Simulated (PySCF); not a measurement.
Geometry (Å), X unknown:
| atom | x | y | z |
| --- | --- | --- | --- |
| X1 | 0.39 | 0.00 | 0.29 |
| O2 | 0.35 | 0.01 | 1.97 |
| O3 | 1.97 | -0.01 | -0.25 |
| C4 | -0.53 | 1.73 | -0.42 |
| Si5 | 0.27 | 3.38 | 0.02 |
| H6 | -0.54 | 1.63 | -1.52 |
| H7 | -1.57 | 1.72 | -0.04 |
| H8 | 0.31 | 3.55 | 1.51 |
| H9 | 1.65 | 3.43 | -0.53 |
| H10 | -0.53 | 4.51 | -0.56 |
| C11 | -0.55 | -1.73 | -0.40 |
| Si12 | 0.08 | -3.38 | 0.27 |
| H13 | -1.62 | -1.63 | -0.14 |
| H14 | -0.45 | -1.72 | -1.50 |
| H15 | 1.55 | -3.49 | 0.06 |
| H16 | -0.23 | -3.48 | 1.73 |
| H17 | -0.59 | -4.51 | -0.44 |

Total charge 0, multiplicity 1, PBE0-D3(BJ)/def2-SVP geometry.

GIAO shieldings of the other atoms, PBE0, x2c-TZVPall-2c with free s on X and pcSseg-1 elsewhere, two-component X2C with screened spin–orbit coupling, gas phase (PySCF).

| atoms | spin-free (ppm) | with spin–orbit (ppm) |
| --- | --- | --- |
| Si5/Si12 | 415.3 | 429.1 |
| O2/O3 | -721.1 | -718.1 |
| C4/C11 | 141.8 | 136.4 |
| H6/H7/H13/H14 | 29.40 | 29.50 |
| H8/H9/H10/H15/H16/H17 | 27.05 | 26.93 |

The difference holds spin–orbit coupling and the nuclei's own spin-dependent field terms, which count from fluorine on.

Q: What is X, and roughly what is its own shielding with spin–orbit coupling?

A: X is molybdenum (Mo); σ = -1394 ppm at X1. The compound is MoO2(CH2SiH3)2, C2H10MoO2Si2.

Cost: of two timed runs behind this (inputs of 17 atoms), the shorter took 2.2 min of wall time and the longer 8.3 min, on one thread of Arm Neoverse V1. The hosts were shared, so the times are rough.
